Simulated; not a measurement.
Species: Er XIV. Configuration: [Kr] 4d10 4f7 5s2 (the NIST ground configuration). Method: scalar-relativistic Kohn-Sham, TASK exchange with Perdew-Wang LDA correlation, spin-polarised, spherical densities, finite nucleus; open shells are filled with parallel spins first (spin-orbit coupling, left out, can overturn this in heavy ions); meta-GGA in the generalised Kohn-Sham scheme; Fermi nuclear charge, rms radius 5.2516 fm; computed with a radial shooting solver on a logarithmic mesh with Libxc functionals.

Normalised radial functions P(r) = r R(r), r in bohr:

| r | 4p up | 5s up |
|---|---|---|
| 0.002442 | 0.0151 | 0.1251 |
| 0.003179 | 0.0235 | 0.1483 |
| 0.004173 | 0.0370 | 0.1731 |
| 0.005434 | 0.0572 | 0.1955 |
| 0.007075 | 0.0876 | 0.2123 |
| 0.009287 | 0.1337 | 0.2175 |
| 0.01209 | 0.1976 | 0.2023 |
| 0.01575 | 0.2835 | 0.1580 |
| 0.02067 | 0.3941 | 0.0741 |
| 0.02691 | 0.5119 | -0.0448 |
| 0.03505 | 0.6115 | -0.1844 |
| 0.046 | 0.6408 | -0.3071 |
| 0.0599 | 0.5274 | -0.3396 |
| 0.07799 | 0.2187 | -0.2228 |
| 0.1024 | -0.2780 | 0.0597 |
| 0.1333 | -0.7591 | 0.3727 |
| 0.1736 | -0.9306 | 0.4902 |
| 0.2278 | -0.5105 | 0.2080 |
| 0.2967 | 0.3957 | -0.3462 |
| 0.3863 | 1.2888 | -0.7114 |
| 0.5071 | 1.6016 | -0.4223 |
| 0.6603 | 1.2346 | 0.3942 |
| 0.8597 | 0.6332 | 1.0882 |
| 1.128 | 0.2007 | 1.1343 |
| 1.469 | 0.0382 | 0.6661 |
| 1.913 | 0.0036 | 0.2235 |
| 2.511 | 0.0001 | 0.0367 |
| 3.27 | 0.0000 | 0.0028 |

4p up: eigenvalue -594.60 eV, 2 radial nodes at r = 0.0887, 0.267 bohr, <r> = 0.530 bohr, 90 % of the charge inside 0.769 bohr. 5s up: eigenvalue -276.59 eV, 4 radial nodes at r = 0.0246, 0.0975, 0.253, 0.587 bohr, <r> = 1.04 bohr, 90 % of the charge inside 1.45 bohr.

Empty levels of this run are not shown, since the potential may be unsettled where no density lies.

Run time: the calculation behind this took 0.24 s on one thread (processor not recorded).
